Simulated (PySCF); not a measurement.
# 29Si chemical shifts

[PySCF 2.14: structure optimised with GFN2-xTB; GIAO PBE0/pcSseg-1 shieldings; one computed conformer; relativity neglected; averaged over atoms made equivalent by symmetry, fast rotation or ring inversion; in vacuum]

Shieldings were converted by a linear fit to measured shifts: 29Si: δ = 279.94 − 0.822σ (rms 8.9 ppm, 72 shifts, 25.8 ppm with the 6 outliers that the fit left out vs TMS, solution or neat liquid). A few per cent of atoms miss by over 2 rms, more outside the fitted compound classes.

**Question.** Give the 29Si shifts of `N#C/C=C\N([SiH3])[SiH2]F`, `N#C[SiH2][SiH2][Si@@H](N)S`, `N#C[Si@@H](S)N([SiH3])[SiH3]`.

**Answer.** 
```
                                              compound                           environment  δ (ppm)
[N:1]#[C:2]/[CH:3]=[CH:4]\[N:5]([SiH3:6])[SiH2:7][F:8]      Si7: silicon bonded to F, N, 2 H    -23.2
[N:1]#[C:2]/[CH:3]=[CH:4]\[N:5]([SiH3:6])[SiH2:7][F:8]         Si6: silicon bonded to N, 3 H    -59.8
   [N:1]#[C:2][SiH2:3][SiH2:4][Si@@H:5]([NH2:6])[SH:7]    Si5: silicon bonded to N, S, Si, H    -15.8
   [N:1]#[C:2][SiH2:3][SiH2:4][Si@@H:5]([NH2:6])[SH:7]     Si3: silicon bonded to C, Si, 2 H    -91.1
   [N:1]#[C:2][SiH2:3][SiH2:4][Si@@H:5]([NH2:6])[SH:7]      Si4: silicon bonded to 2 Si, 2 H   -103.2
   [N:1]#[C:2][Si@@H:3]([SH:4])[N:5]([SiH3:6])[SiH3:7]     Si3: silicon bonded to C, N, S, H    -39.1
   [N:1]#[C:2][Si@@H:3]([SH:4])[N:5]([SiH3:6])[SiH3:7]  Si6/7: silicon bonded to N, 3 H (×2)    -45.8
```

**Question.** Order these by 29Si shift, lowest first.
A. CC(C)=C[SiH2]/C(F)=C/Cl
B. C=N[SiH2][C@H]1C[C@H](C(F)F)C1
C. CC[C@@H]1[C@@H]2N[SiH2][C@@]1(F)[C@@H]2F

**Answer.** A (-62.5 ppm, silicon bonded to 2 C, 2 H), C (-47.9 ppm, silicon bonded to C, N, 2 H, in a 5-membered ring), B (-33.6 ppm, silicon bonded to C, N, 2 H).

Cost: 6 timed runs behind this (PBE0/pcSseg-1 NMR shielding; inputs of 15 to 21 atoms) took 39 s to 1.8 min of wall time each (median 57 s), on one thread of various Arm Neoverse and Intel Xeon processors. The hosts were shared with other jobs, which can slow a run.
